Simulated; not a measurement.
Nudged elastic band run: C₂H₈BNO

Input file:

```yaml
crystal:
  periodic: [false, false, false]
  atoms:
    - { symbol: C, position_ang: [-1.145773, -0.422921, 1.184125] }
    - { symbol: B, position_ang: [0.180186, -0.679268, 0.37397] }
    - { symbol: O, position_ang: [0.834, -1.874855, 0.579385] }
    - { symbol: C, position_ang: [0.798003, 0.385261, -0.644816] }
    - { symbol: "N", position_ang: [-0.082061, 1.535181, -0.915622] }
    - { symbol: H, position_ang: [-1.14079, 0.590449, 1.623346] }
    - { symbol: H, position_ang: [-2.020008, -0.439051, 0.503298] }
    - { symbol: H, position_ang: [-1.323993, -1.170882, 1.97373] }
    - { symbol: H, position_ang: [1.628448, -1.941796, 0.010741] }
    - { symbol: H, position_ang: [1.71493, 0.777914, -0.153009] }
    - { symbol: H, position_ang: [1.176822, -0.144413, -1.557921] }
    - { symbol: H, position_ang: [0.351123, 2.149763, -1.615269] }
    - { symbol: H, position_ang: [-0.950587, 1.199718, -1.347258] }
basis:
  gaussian: { orbitals: "6-31G*" }
hamiltonian:
  xc: pbe
neb:
  order_check: false
  images: 7
  f_tol: 0.03
  max_iterations: 60
  final_atoms:
    - { symbol: C, position_ang: [-1.37439393, -0.56889845, 1.47429056] }
    - { symbol: B, position_ang: [-0.56986786, -1.81235161, 1.06607654] }
    - { symbol: O, position_ang: [0.09507406, -2.77369934, 0.70093217] }
    - { symbol: C, position_ang: [1.42302796, 0.56859628, -0.99386822] }
    - { symbol: "N", position_ang: [0.07421889, 1.15942653, -1.02648557] }
    - { symbol: H, position_ang: [-1.09290882, 0.25700254, 0.78625306] }
    - { symbol: H, position_ang: [-2.45902772, -0.75237031, 1.39716634] }
    - { symbol: H, position_ang: [-1.14505977, -0.26995931, 2.51077016] }
    - { symbol: H, position_ang: [1.3376493, -0.51698175, -0.81649034] }
    - { symbol: H, position_ang: [1.98105184, 0.99590718, -0.1434112] }
    - { symbol: H, position_ang: [2.03390252, 0.71962495, -1.90996895] }
    - { symbol: H, position_ang: [0.15031163, 2.17035381, -1.19187297] }
    - { symbol: H, position_ang: [-0.43367809, 0.78844948, -1.83869159] }
  initial_path:
    images:
      - { positions_ang: [[-1.145773, -0.422921, 1.184125], [0.180186, -0.679268, 0.37397], [0.834, -1.874855, 0.579385], [0.798003, 0.385261, -0.644816], [-0.082061, 1.535181, -0.915622], [-1.14079, 0.590449, 1.623346], [-2.020008, -0.439051, 0.503298], [-1.323993, -1.170882, 1.97373], [1.628448, -1.941796, 0.010741], [1.71493, 0.777914, -0.153009], [1.176822, -0.144413, -1.557921], [0.351123, 2.149763, -1.615269], [-0.950587, 1.199718, -1.347258]] }
      - { positions_ang: [[-1.14371032, -0.50101558, 1.13444002], [0.19672547, -0.69911848, 0.35332698], [0.9318347, -1.82488269, 0.63434772], [0.76173348, 0.32557028, -0.73151425], [0.0692393, 1.53796745, -0.8525229], [-1.19851989, 0.53049214, 1.55600188], [-1.99899172, -0.56682141, 0.43497869], [-1.29187181, -1.22581755, 1.9332262], [1.51745847, -1.53548802, 0.33424932], [1.68692352, 0.55469054, -0.4447746], [0.84345368, -0.13181406, -1.61281889], [0.49201344, 2.13734016, -1.57232568], [-0.84598832, 1.36399722, -1.15191448]] }
      - { positions_ang: [[-1.14164764, -0.57911015, 1.08475503], [0.21326494, -0.71896896, 0.33268396], [1.0296694, -1.77491038, 0.68931043], [0.72546395, 0.26587956, -0.8182125], [0.2205396, 1.5407539, -0.7894238], [-1.25624977, 0.47053528, 1.48865776], [-1.97797544, -0.69459183, 0.36665938], [-1.25975063, -1.2807531, 1.89272241], [1.40646894, -1.12918003, 0.65775764], [1.65891703, 0.33146707, -0.7365402], [0.51008537, -0.11921513, -1.66771678], [0.63290389, 2.12491732, -1.52938236], [-0.74138963, 1.52827644, -0.95657097]] }
      - { positions_ang: [[-1.13958497, -0.65720473, 1.03507005], [0.22980441, -0.73881943, 0.31204094], [1.1275041, -1.72493807, 0.74427315], [0.68919443, 0.20618884, -0.90491075], [0.3718399, 1.54354035, -0.7263247], [-1.31397966, 0.41057842, 1.42131363], [-1.95695916, -0.82236224, 0.29834007], [-1.22762944, -1.33568866, 1.85221861], [1.29547941, -0.72287205, 0.98126595], [1.63091055, 0.10824361, -1.0283058], [0.17671705, -0.10661619, -1.72261468], [0.77379433, 2.11249448, -1.48643903], [-0.63679095, 1.69255566, -0.76122745]] }
      - { positions_ang: [[-1.13752229, -0.7352993, 0.98538507], [0.24634388, -0.75866991, 0.29139792], [1.2253388, -1.67496575, 0.79923587], [0.6529249, 0.14649812, -0.991609], [0.52314021, 1.5463268, -0.6632256], [-1.37170955, 0.35062156, 1.35396951], [-1.93594289, -0.95013265, 0.23002076], [-1.19550826, -1.39062421, 1.81171481], [1.18448989, -0.31656407, 1.30477427], [1.60290406, -0.11497986, -1.3200714], [-0.15665127, -0.09401726, -1.77751257], [0.91468478, 2.10007165, -1.44349571], [-0.53219226, 1.85683488, -0.56588393]] }
      - { positions_ang: [[-1.1967402, -0.69369909, 1.10761144], [0.04229094, -1.02209034, 0.48506758], [0.94277261, -1.94964915, 0.77465994], [0.84545067, 0.25202266, -0.99217381], [0.41090988, 1.44960174, -0.75404059], [-1.30200937, 0.3272168, 1.2120404], [-2.06671409, -0.90069207, 0.52180715], [-1.18289613, -1.11045799, 1.98647865], [1.22277974, -0.36666849, 0.77445812], [1.69744101, 0.1627419, -1.02590635], [0.39098718, 0.10939329, -1.81062666], [0.72359149, 2.11764219, -1.38059002], [-0.50756372, 1.58973853, -0.88408585]] }
      - { positions_ang: [[-1.25595811, -0.65209887, 1.22983781], [-0.16176199, -1.28551076, 0.67873723], [0.66020643, -2.22433254, 0.75008402], [1.03797643, 0.3575472, -0.99273861], [0.29867955, 1.35287667, -0.84485558], [-1.23230918, 0.30381205, 1.07011129], [-2.1974853, -0.85125148, 0.81359355], [-1.17028401, -0.83029176, 2.16124249], [1.26106959, -0.41677291, 0.24414197], [1.79197795, 0.44046366, -0.7317413], [0.93862562, 0.31280384, -1.84374076], [0.5324982, 2.13521273, -1.31768434], [-0.48293518, 1.32264218, -1.20228776]] }
      - { positions_ang: [[-1.31517602, -0.61049866, 1.35206418], [-0.36581493, -1.54893119, 0.87240689], [0.37764025, -2.49901594, 0.7255081], [1.2305022, 0.46307174, -0.99330342], [0.18644922, 1.2561516, -0.93567058], [-1.162609, 0.2804073, 0.92818217], [-2.32825651, -0.8018109, 1.10537994], [-1.15767189, -0.55012554, 2.33600633], [1.29935945, -0.46687733, -0.28617418], [1.88651489, 0.71818542, -0.43757625], [1.48626407, 0.51621439, -1.87685485], [0.34140491, 2.15278327, -1.25477865], [-0.45830663, 1.05554583, -1.52048967]] }
      - { positions_ang: [[-1.37439393, -0.56889845, 1.47429056], [-0.56986786, -1.81235161, 1.06607654], [0.09507406, -2.77369934, 0.70093217], [1.42302796, 0.56859628, -0.99386822], [0.07421889, 1.15942653, -1.02648557], [-1.09290882, 0.25700254, 0.78625306], [-2.45902772, -0.75237031, 1.39716634], [-1.14505977, -0.26995931, 2.51077016], [1.3376493, -0.51698175, -0.81649034], [1.98105184, 0.99590718, -0.1434112], [2.03390252, 0.71962495, -1.90996895], [0.15031163, 2.17035381, -1.19187297], [-0.43367809, 0.78844948, -1.83869159]] }
```

Launched with:

```bash
$ dft run input.yaml --threads 2 --pin off --max-ram 3072MiB --backend cpu --events-out ev --progress --plain --runs-dir out
```

Output, in part (warnings, iteration lines, the closing report on the highest movable image, with atoms numbered from 0):

```
NEB end point (image 0): max|allowed force component| = 1.649e-2 eV/Å (the criterion of neb.relax_end_points is 1.000e-2)
NEB end point (image 8): max|allowed force component| = 1.331e-2 eV/Å (the criterion of neb.relax_end_points is 1.000e-2)
NEB iter   1: max|band force component| = 2.760e1 eV/Å  barrier→ = 11.7025 eV  barrier← = 11.8088 eV  Δτ_max = 0.2000 Å  (274 SCF iters)
NEB iter   2: max|band force component| = 6.258e0 eV/Å  barrier→ = 3.8601 eV  barrier← = 3.9663 eV  Δτ_max = 0.2000 Å  (248 SCF iters)
NEB iter   3: max|band force component| = 3.323e0 eV/Å  barrier→ = 2.7487 eV  barrier← = 2.8549 eV  Δτ_max = 0.2000 Å  (213 SCF iters)
NEB iter   4: max|band force component| = 1.836e0 eV/Å  barrier→ = 2.0222 eV  barrier← = 2.1284 eV  Δτ_max = 0.2000 Å  (230 SCF iters)
NEB iter   5: max|band force component| = 5.947e0 eV/Å  barrier→ = 2.4205 eV  barrier← = 2.5268 eV  Δτ_max = 0.1001 Å  (218 SCF iters)
NEB iter   6: max|band force component| = 2.737e0 eV/Å  barrier→ = 2.6167 eV  barrier← = 2.7230 eV  Δτ_max = 0.2000 Å  (209 SCF iters)
NEB iter   7: max|band force component| = 1.378e0 eV/Å  barrier→ = 2.9907 eV  barrier← = 3.0969 eV  Δτ_max = 0.2000 Å  (225 SCF iters)
NEB iter   8: max|band force component| = 1.800e0 eV/Å  barrier→ = 2.6279 eV  barrier← = 2.7341 eV  Δτ_max = 0.1012 Å  (211 SCF iters)
NEB iter   9: max|band force component| = 1.668e0 eV/Å  barrier→ = 2.2287 eV  barrier← = 2.3349 eV  Δτ_max = 0.2000 Å  (207 SCF iters)
NEB iter  10: max|band force component| = 2.115e0 eV/Å  barrier→ = 1.4747 eV  barrier← = 1.5810 eV  Δτ_max = 0.1019 Å  (219 SCF iters)
NEB iter  11: max|band force component| = 1.688e0 eV/Å  barrier→ = 1.6189 eV  barrier← = 1.7252 eV  Δτ_max = 0.1011 Å  (211 SCF iters)
NEB iter  12: max|band force component| = 5.289e-1 eV/Å  barrier→ = 1.6149 eV  barrier← = 1.7211 eV  Δτ_max = 0.2000 Å  (204 SCF iters)
NEB iter  13: max|band force component| = 9.256e-1 eV/Å  barrier→ = 1.1190 eV  barrier← = 1.2253 eV  Δτ_max = 0.1000 Å  (217 SCF iters)
NEB iter  14: max|band force component| = 1.352e0 eV/Å  barrier→ = 0.9731 eV  barrier← = 1.0793 eV  CI = image 3  Δτ_max = 0.1993 Å  (209 SCF iters)
NEB iter  15: max|band force component| = 1.756e0 eV/Å  barrier→ = 1.3175 eV  barrier← = 1.4238 eV  CI = image 3  Δτ_max = 0.2000 Å  (202 SCF iters)
NEB iter  16: max|band force component| = 1.979e0 eV/Å  barrier→ = 1.5758 eV  barrier← = 1.6821 eV  CI = image 3  Δτ_max = 0.1977 Å  (203 SCF iters)
NEB iter  17: max|band force component| = 1.770e0 eV/Å  barrier→ = 1.7997 eV  barrier← = 1.9060 eV  CI = image 3  Δτ_max = 0.2000 Å  (204 SCF iters)
NEB iter  18: max|band force component| = 1.279e0 eV/Å  barrier→ = 2.5384 eV  barrier← = 2.6446 eV  CI = image 3  Δτ_max = 0.2000 Å  (210 SCF iters)
NEB iter  19: max|band force component| = 9.260e-1 eV/Å  barrier→ = 2.4010 eV  barrier← = 2.5073 eV  CI = image 3  Δτ_max = 0.1645 Å  (213 SCF iters)
NEB iter  20: max|band force component| = 5.603e-1 eV/Å  barrier→ = 2.4295 eV  barrier← = 2.5358 eV  CI = image 3  Δτ_max = 0.1398 Å  (208 SCF iters)
NEB iter  21: max|band force component| = 4.745e-1 eV/Å  barrier→ = 2.3681 eV  barrier← = 2.4744 eV  CI = image 3  Δτ_max = 0.2000 Å  (208 SCF iters)
NEB iter  22: max|band force component| = 4.606e-1 eV/Å  barrier→ = 2.3254 eV  barrier← = 2.4317 eV  CI = image 3  Δτ_max = 0.2000 Å  (203 SCF iters)
NEB iter  23: max|band force component| = 2.740e-1 eV/Å  barrier→ = 2.3080 eV  barrier← = 2.4142 eV  CI = image 3  Δτ_max = 0.1186 Å  (208 SCF iters)
NEB iter  24: max|band force component| = 2.089e-1 eV/Å  barrier→ = 2.3025 eV  barrier← = 2.4088 eV  CI = image 3  Δτ_max = 0.0522 Å  (211 SCF iters)
NEB iter  25: max|band force component| = 1.466e-1 eV/Å  barrier→ = 2.3004 eV  barrier← = 2.4067 eV  CI = image 3  Δτ_max = 0.0256 Å  (216 SCF iters)
NEB iter  26: max|band force component| = 6.176e-2 eV/Å  barrier→ = 2.3000 eV  barrier← = 2.4062 eV  CI = image 3  Δτ_max = 0.0319 Å  (219 SCF iters)
NEB iter  27: max|band force component| = 3.653e-2 eV/Å  barrier→ = 2.2994 eV  barrier← = 2.4057 eV  CI = image 3  Δτ_max = 0.0347 Å  (219 SCF iters)
NEB iter  28: max|band force component| = 2.412e-2 eV/Å  barrier→ = 2.2992 eV  barrier← = 2.4054 eV  CI = image 3  Δτ_max = 0.0000 Å  (438 SCF iters)
Total energy: -6408.33222114 eV, -235.5018654034 hartree
Atom 0 at    -1.309860    -0.602067     0.947556 Å, force     0.002580    -0.011514    -0.009514 eV/Å
Atom 1 at     0.227057    -0.802260     0.666649 Å, force    -0.000103     0.003671    -0.004450 eV/Å
Atom 2 at     1.242396    -1.429339     1.199007 Å, force     0.009789     0.008081    -0.008431 eV/Å
Atom 3 at     0.813507     0.138144    -0.841011 Å, force     0.015494    -0.024996     0.000703 eV/Å
Atom 4 at     0.519617     1.549541    -0.613040 Å, force    -0.004757     0.016445     0.002698 eV/Å
Atom 5 at    -1.534197     0.413653     1.321480 Å, force     0.002388     0.002607     0.005421 eV/Å
Atom 6 at    -1.941912    -0.776149     0.059189 Å, force    -0.005262     0.004468     0.002308 eV/Å
Atom 7 at    -1.614723    -1.311172     1.735803 Å, force    -0.006355     0.002309    -0.000652 eV/Å
Atom 8 at     1.457290    -0.575326     0.151346 Å, force     0.002091    -0.004536     0.009533 eV/Å
Atom 9 at     1.846389     0.065268    -1.254421 Å, force    -0.010369     0.002518     0.006175 eV/Å
Atom 10 at     0.193217    -0.421383    -1.580028 Å, force    -0.006431     0.001741     0.000314 eV/Å
Atom 11 at     0.565400     2.065489    -1.499762 Å, force     0.000124    -0.001341     0.000497 eV/Å
Atom 12 at    -0.443880     1.650701    -0.278067 Å, force     0.000812     0.000547    -0.004604 eV/Å
Dipole moment:    -0.420470     0.321043    -0.614859 e Å
```

It converged. Neighbouring images differ by up to 2.3 eV, so the band resolves the path poorly. A vibrational analysis at the climbing image gives one clearly imaginary mode, 1500i cm⁻¹: a first-order saddle point. The orbitals stay closed-shell, which can raise the energy where a bond breaks towards radicals; this wasn't checked here.

Final band (atoms are numbered from 1 in the order of the input):

| image | path coordinate (Å) | energy (kJ/mol) | B2–C4 (Å) | O3–H9 (Å) | C4–H9 (Å) |
| --- | --- | --- | --- | --- | --- |
| 0 | 0.00 | 0.0 | 1.60 | 0.98 | 2.56 |
| 1 | 1.25 | 0.7 | 1.60 | 0.98 | 2.57 |
| 2 | 2.50 | 4.0 | 1.60 | 0.98 | 2.54 |
| 3 | 3.75 | 221.8 | 1.87 | 1.37 | 1.38 |
| 4 | 5.12 | 21.5 | 3.01 | 2.27 | 1.10 |
| 5 | 6.50 | 6.0 | 3.58 | 2.77 | 1.10 |
| 6 | 7.88 | -3.2 | 3.75 | 3.06 | 1.10 |
| 7 | 9.26 | -8.8 | 3.79 | 3.16 | 1.10 |
| 8 | 10.64 | -10.3 | 3.73 | 2.99 | 1.10 |

Run time: 2.7 min on 2 threads of Intel(R) Xeon(R) 6975P-C (Granite Rapids), with other jobs on the host, peak memory 0.21 GiB.
